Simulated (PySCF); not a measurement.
C8H14Pt, charge +1, doublet, geometry from GFN2-xTB (such geometries of metal compounds can be far from the true shape) (the multiplicity is a formal guess) (core potentials on Pt); PySCF with DF-PBE0/def2-SV(P).

The PySCF input:
```python
from pyscf import gto, scf, dft

mol = gto.Mole()
mol.atom = '''
    Pt    0.226786    0.126144    0.013157
    C    -1.259284   -1.613390    0.444842
    C    -1.260725   -1.362010   -0.986700
    C    -1.775161   -0.083952   -1.194224
    C    -2.091155    0.477579    0.086837
    C    -1.784147   -0.484645    1.085848
    H    -1.030862   -2.562073    0.905709
    H    -1.039331   -2.096804   -1.744543
    H    -2.010824    0.364985   -2.145641
    H    -2.597879    1.416737    0.250374
    H    -2.021862   -0.399906    2.133589
    C     1.104969    1.149683    1.555036
    H     0.991994    0.570258    2.473819
    H     0.495555    2.060910    1.622402
    H     2.151147    1.420478    1.431199
    C     1.285797    1.224921   -1.349031
    H     0.680472    2.134449   -1.461300
    H     1.300528    0.682105   -2.297312
    H     2.303300    1.498321   -1.078104
    C     1.886196   -1.117161    0.109836
    H     1.816434   -1.766101   -0.766830
    H     1.786979   -1.701483    1.027041
    H     2.846063   -0.607241    0.108653
'''
mol.basis = 'def2-sv(p)'
mol.ecp = {'Pt': 'def2-sv(p)'}
mol.charge = 1
mol.spin = 1
mol.verbose = 4
mol.build()

mf = dft.UKS(mol)
mf.xc = 'pbe0'
mf = mf.density_fit(auxbasis='def2-universal-jkfit')
mf.kernel()
mf.analyze()
```

The log (banner, timings and long lists left out):

```
PySCF version 2.14.0

[INPUT] verbose = 4
[INPUT] num. atoms = 23
[INPUT] num. electrons = 79
[INPUT] charge = 1
[INPUT] spin (= nelec alpha-beta = 2S) = 1
[INPUT] symmetry False subgroup None
[INPUT] Mole.unit = angstrom
[INPUT] Symbol           X                Y                Z      unit          X                Y                Z       unit  Magmom
[...]
nuclear repulsion = 599.673326870717
number of shells = 87
number of NR pGTOs = 298
number of NR cGTOs = 165
basis = def2-sv(p)
ecp = {'Pt': 'def2-sv(p)'}

******** <class 'pyscf.df.df_jk.DFUKS'> ********
method = DFUKS
initial guess = minao
damping factor = 0
level_shift factor = 0
DIIS = <class 'pyscf.scf.diis.CDIIS'>
diis_start_cycle = 1
diis_space = 8
diis_damp = 0
SCF conv_tol = 1e-09
SCF conv_tol_grad = None
SCF max_cycles = 50
direct_scf = False
number electrons alpha = 40  beta = 39
XC library pyscf.dft.libxc version 7.1.2
    S. Lehtola, C. Steigemann, M. J. T. Oliveira, and M. A. L. Marques,  SoftwareX 7, 1–5 (2018)
XC functionals = pbe0
    C. Adamo and V. Barone,  J. Chem. Phys. 110, 6158 (1999)
    M. Ernzerhof and G. E. Scuseria,  J. Chem. Phys. 110, 5029 (1999)
radial grids:
    Treutler-Ahlrichs [JCP 102, 346 (1995); DOI:10.1063/1.469408] (M4) radial grids

becke partition: Becke, JCP 88, 2547 (1988); DOI:10.1063/1.454033
pruning grids: <function nwchem_prune>
grids dens level: 3
symmetrized grids: False
atomic radii adjust function: <function treutler_atomic_radii_adjust>
small_rho_cutoff = 0
Set gradient conv threshold to 3.16228e-05
tot grids = 274568
******** <class 'pyscf.df.df.DF'> ********
auxbasis = def2-universal-jkfit
init E= -421.06430790239

cycle= 1 E= -430.69482868989  delta_E= -9.63  |g|= 1.29  |ddm|= 7.13
cycle= 2 E= -417.026675103394  delta_E= 13.7  |g|= 4.13  |ddm|= 12.3
cycle= 3 E= -431.495191756865  delta_E= -14.5  |g|= 0.478  |ddm|= 12.1
cycle= 4 E= -431.590210233972  delta_E= -0.095  |g|= 0.294  |ddm|= 1.04
cycle= 5 E= -431.634859382057  delta_E= -0.0446  |g|= 0.0722  |ddm|= 0.506
cycle= 6 E= -431.636678656901  delta_E= -0.00182  |g|= 0.0345  |ddm|= 0.132
cycle= 7 E= -431.637400818453  delta_E= -0.000722  |g|= 0.0138  |ddm|= 0.0794
cycle= 8 E= -431.637495876932  delta_E= -9.51e-05  |g|= 0.00691  |ddm|= 0.0222
cycle= 9 E= -431.637524953824  delta_E= -2.91e-05  |g|= 0.00318  |ddm|= 0.0143
cycle= 10 E= -431.637532448814  delta_E= -7.49e-06  |g|= 0.000622  |ddm|= 0.00729
cycle= 11 E= -431.637532821038  delta_E= -3.72e-07  |g|= 0.000432  |ddm|= 0.00191
cycle= 12 E= -431.637533007041  delta_E= -1.86e-07  |g|= 0.00016  |ddm|= 0.00108
cycle= 13 E= -431.637533064613  delta_E= -5.76e-08  |g|= 0.00011  |ddm|= 0.000812
cycle= 14 E= -431.637533084302  delta_E= -1.97e-08  |g|= 6.67e-05  |ddm|= 0.000431
cycle= 15 E= -431.637533092381  delta_E= -8.08e-09  |g|= 3.11e-05  |ddm|= 0.000267
cycle= 16 E= -431.637533095609  delta_E= -3.23e-09  |g|= 2.19e-05  |ddm|= 0.000162
cycle= 17 E= -431.637533098734  delta_E= -3.13e-09  |g|= 1.31e-05  |ddm|= 0.000209
cycle= 18 E= -431.637533100017  delta_E= -1.28e-09  |g|= 1.61e-05  |ddm|= 0.000148
cycle= 19 E= -431.637533100849  delta_E= -8.31e-10  |g|= 4.75e-06  |ddm|= 0.000162
Extra cycle  E= -431.637533100872  delta_E= -2.36e-11  |g|= 6.91e-06  |ddm|= 2.34e-05
converged SCF energy = -431.637533100872  <S^2> = 0.76094415  2S+1 = 2.0109144
**** SCF Summaries ****
Total Energy =                        -431.637533100872247
Nuclear Repulsion Energy =             599.673326870717460
One-electron Energy =                -1804.431890127726319
Two-electron Energy =                  773.121030156136612
Two-electron Coulomb Energy =          832.648918446518678
DFT Exchange-Correlation Energy =      -59.527888290382059
**** MO energy ****
                             alpha | beta                alpha | beta
[...]
spin_pop of  0 Pt 5s        0.00005
spin_pop of  0 Pt 6s        0.00216
spin_pop of  0 Pt 7s       -0.00001
spin_pop of  0 Pt 8s       -0.00011
spin_pop of  0 Pt 9s       -0.00002
spin_pop of  0 Pt 10s       -0.00001
spin_pop of  0 Pt 5px       0.00073
spin_pop of  0 Pt 5py       0.02515
spin_pop of  0 Pt 5pz       0.00007
spin_pop of  0 Pt 6px       0.00042
spin_pop of  0 Pt 6py       0.01158
spin_pop of  0 Pt 6pz      -0.00010
spin_pop of  0 Pt 7px       0.00001
spin_pop of  0 Pt 7py       0.00012
spin_pop of  0 Pt 7pz       0.00003
spin_pop of  0 Pt 5dxy      0.06394
spin_pop of  0 Pt 5dyz      0.00493
spin_pop of  0 Pt 5dz^2     0.15162
spin_pop of  0 Pt 5dxz     -0.00427
spin_pop of  0 Pt 5dx2-y2   -0.00802
spin_pop of  0 Pt 6dxy      0.00421
spin_pop of  0 Pt 6dyz      0.00001
spin_pop of  0 Pt 6dz^2     0.00448
spin_pop of  0 Pt 6dxz      0.00172
spin_pop of  0 Pt 6dx2-y2   -0.00067
spin_pop of  1 C 1s       -0.00000
spin_pop of  1 C 2s        0.00793
spin_pop of  1 C 3s       -0.00071
spin_pop of  1 C 2px       0.14571
spin_pop of  1 C 2py       0.01865
spin_pop of  1 C 2pz       0.00195
spin_pop of  1 C 3px      -0.00073
spin_pop of  1 C 3py      -0.00025
spin_pop of  1 C 3pz       0.00012
spin_pop of  1 C 3dxy     -0.00016
spin_pop of  1 C 3dyz     -0.00001
spin_pop of  1 C 3dz^2    -0.00010
spin_pop of  1 C 3dxz      0.00006
spin_pop of  1 C 3dx2-y2   -0.00018
spin_pop of  2 C 1s       -0.00000
spin_pop of  2 C 2s        0.00620
spin_pop of  2 C 3s       -0.00056
spin_pop of  2 C 2px       0.12754
spin_pop of  2 C 2py       0.01538
spin_pop of  2 C 2pz      -0.00066
spin_pop of  2 C 3px       0.00009
spin_pop of  2 C 3py       0.00045
spin_pop of  2 C 3pz       0.00005
spin_pop of  2 C 3dxy     -0.00010
spin_pop of  2 C 3dyz     -0.00001
spin_pop of  2 C 3dz^2    -0.00009
spin_pop of  2 C 3dxz      0.00003
spin_pop of  2 C 3dx2-y2   -0.00016
spin_pop of  3 C 1s        0.00000
spin_pop of  3 C 2s       -0.00378
spin_pop of  3 C 3s        0.00061
spin_pop of  3 C 2px      -0.02118
spin_pop of  3 C 2py      -0.01045
spin_pop of  3 C 2pz      -0.00550
spin_pop of  3 C 3px       0.00027
spin_pop of  3 C 3py      -0.00000
spin_pop of  3 C 3pz      -0.00006
spin_pop of  3 C 3dxy      0.00007
spin_pop of  3 C 3dyz      0.00001
spin_pop of  3 C 3dz^2    -0.00003
spin_pop of  3 C 3dxz      0.00002
spin_pop of  3 C 3dx2-y2    0.00028
spin_pop of  4 C 1s       -0.00000
spin_pop of  4 C 2s        0.01637
spin_pop of  4 C 3s        0.00050
spin_pop of  4 C 2px       0.26210
spin_pop of  4 C 2py       0.06762
spin_pop of  4 C 2pz       0.01041
spin_pop of  4 C 3px       0.00259
spin_pop of  4 C 3py       0.00115
spin_pop of  4 C 3pz      -0.00005
spin_pop of  4 C 3dxy     -0.00023
spin_pop of  4 C 3dyz      0.00001
spin_pop of  4 C 3dz^2    -0.00004
spin_pop of  4 C 3dxz      0.00004
spin_pop of  4 C 3dx2-y2   -0.00020
spin_pop of  5 C 1s        0.00000
spin_pop of  5 C 2s       -0.00521
spin_pop of  5 C 3s        0.00212
spin_pop of  5 C 2px      -0.04631
spin_pop of  5 C 2py      -0.01577
spin_pop of  5 C 2pz      -0.00538
spin_pop of  5 C 3px       0.00154
spin_pop of  5 C 3py       0.00012
spin_pop of  5 C 3pz      -0.00000
spin_pop of  5 C 3dxy     -0.00000
spin_pop of  5 C 3dyz     -0.00003
spin_pop of  5 C 3dz^2     0.00002
spin_pop of  5 C 3dxz     -0.00002
spin_pop of  5 C 3dx2-y2    0.00035
spin_pop of  6 H 1s       -0.00640
spin_pop of  6 H 2s       -0.00007
spin_pop of  7 H 1s       -0.00529
spin_pop of  7 H 2s       -0.00002
spin_pop of  8 H 1s        0.00084
spin_pop of  8 H 2s        0.00002
spin_pop of  9 H 1s       -0.01131
spin_pop of  9 H 2s        0.00002
spin_pop of  10 H 1s        0.00191
spin_pop of  10 H 2s        0.00014
spin_pop of  11 C 1s       -0.00000
spin_pop of  11 C 2s        0.00161
spin_pop of  11 C 3s       -0.00004
spin_pop of  11 C 2px      -0.00073
spin_pop of  11 C 2py       0.02145
spin_pop of  11 C 2pz       0.01305
spin_pop of  11 C 3px      -0.00007
spin_pop of  11 C 3py       0.00332
spin_pop of  11 C 3pz       0.00330
spin_pop of  11 C 3dxy      0.00003
spin_pop of  11 C 3dyz      0.00022
spin_pop of  11 C 3dz^2     0.00054
spin_pop of  11 C 3dxz      0.00030
spin_pop of  11 C 3dx2-y2    0.00025
spin_pop of  12 H 1s        0.00207
spin_pop of  12 H 2s        0.00034
spin_pop of  13 H 1s        0.01000
spin_pop of  13 H 2s        0.00122
spin_pop of  14 H 1s       -0.00125
spin_pop of  14 H 2s        0.00007
spin_pop of  15 C 1s       -0.00000
spin_pop of  15 C 2s        0.00020
spin_pop of  15 C 3s       -0.00006
spin_pop of  15 C 2px      -0.00162
spin_pop of  15 C 2py       0.01671
spin_pop of  15 C 2pz       0.00431
spin_pop of  15 C 3px       0.00032
spin_pop of  15 C 3py       0.00408
spin_pop of  15 C 3pz       0.00335
spin_pop of  15 C 3dxy      0.00005
spin_pop of  15 C 3dyz      0.00018
spin_pop of  15 C 3dz^2     0.00044
spin_pop of  15 C 3dxz      0.00045
spin_pop of  15 C 3dx2-y2    0.00049
spin_pop of  16 H 1s        0.01095
spin_pop of  16 H 2s        0.00141
spin_pop of  17 H 1s        0.00364
spin_pop of  17 H 2s        0.00060
spin_pop of  18 H 1s       -0.00091
spin_pop of  18 H 2s        0.00007
spin_pop of  19 C 1s       -0.00000
spin_pop of  19 C 2s        0.00919
spin_pop of  19 C 3s        0.00125
spin_pop of  19 C 2px       0.03296
spin_pop of  19 C 2py       0.04634
spin_pop of  19 C 2pz       0.00216
spin_pop of  19 C 3px      -0.00096
spin_pop of  19 C 3py       0.00351
spin_pop of  19 C 3pz      -0.00008
spin_pop of  19 C 3dxy      0.00017
spin_pop of  19 C 3dyz     -0.00002
spin_pop of  19 C 3dz^2     0.00002
spin_pop of  19 C 3dxz     -0.00000
spin_pop of  19 C 3dx2-y2    0.00005
spin_pop of  20 H 1s       -0.00158
spin_pop of  20 H 2s        0.00031
spin_pop of  21 H 1s       -0.00237
spin_pop of  21 H 2s        0.00029
spin_pop of  22 H 1s       -0.00188
spin_pop of  22 H 2s        0.00002
In total            40.00000 | 39.00000

WARN: System has nonzero charge 1; the dipole moment is origin-dependent.
Location of origin: [0. 0. 0.]

Dipole moment(X, Y, Z, Debye): -2.03101, -0.77779, -0.12305
```
